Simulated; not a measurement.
Problem. Name a neutral molecule of C, S, Si and H with HOMO–LUMO gap (ωB97M-V/def2-TZVPP) between 10.50 and 10.80 eV and HOMO–LUMO gap (PBE/def2-TZVPP) between 4.05 and 4.35 eV (PBE0-D4/def2-TZVP geometry).

Solution. `S[SiH2]C1=CC1` (10.59 eV, 4.28 eV); `[SiH3]CCSS` (10.75 eV, 4.28 eV). Other molecules can fit too; these were computed, each in one conformer that needn't be the lowest.

Wall-clock times of runs on species here: PBE0-D4/def2-TZVP relaxation (2 runs), 14 to 57 s each. They ran on 4 threads of AMD EPYC 9R45 or Arm Neoverse V1. Shared hosts; development build.
